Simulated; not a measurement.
Re25+, configuration [Kr] 4d10 4f4 (the NIST ground configuration).

All-electron calculation, scalar-relativistic Kohn-Sham, PBEsol, spin-unpolarised, spherical densities, finite nucleus; Fermi nuclear charge, rms radius 5.3698 fm. Program: a radial shooting solver on a logarithmic mesh with Libxc functionals.

Energy parts (eV):
total: -446511.26
kinetic: 493993.30
electron-nucleus: -1064717.30
Hartree: 132223.78
exchange-correlation: -8011.03

Orbitals (lengths in bohr, moments of r in powers of bohr):
| orbital | occ. | eigenvalue (eV) | <1/r> |
|---|---|---|---|
| 1s | 2 | -72397.24 | 88.69 |
| 2s | 2 | -13206.66 | 20.75 |
| 2p | 6 | -11629.47 | 18.74 |
| 3s | 2 | -3666.953 | 7.703 |
| 3p | 6 | -3201.388 | 7.100 |
| 3d | 10 | -2673.792 | 6.700 |
| 4s | 2 | -1337.518 | 3.430 |
| 4p | 6 | -1176.761 | 3.160 |
| 4d | 10 | -977.6926 | 2.904 |
| 4f | 4 | -760.9284 | 2.630 |
| 5s | 0 | -663.1404 | 1.769 |
| 5p | 0 | -600.3770 | 1.646 |
| 5d | 0 | -519.6367 | 1.513 |
| 5f | 0 | -434.4489 | 1.369 |

The highest occupied level is 4f at -760.93 eV. The density falls to 0.001 e/bohr^3 at r = 1.32 bohr. The electron density at the nucleus is 1.646e+06 e/bohr^3 (large components only). For comparison, the ionisation energy in NIST's Atomic Spectra Database is 810 eV (theoretical). In exact Kohn-Sham theory the highest level is minus the ionisation energy, but local and semilocal functionals leave it too shallow, through self-interaction and a potential that decays too fast; potentials with the right tail come closer. Summed over all electrons, <r^2> = 5.806 bohr^2, which gives a Langevin (diamagnetic) susceptibility term of -4.6 x 10^-6 cm^3/mol.

Beside tabulated values, note that spin-unpolarised runs miss the spin-polarisation part of the exchange energy of open shells.

The run behind this took 0.13 s on one thread (processor not recorded).
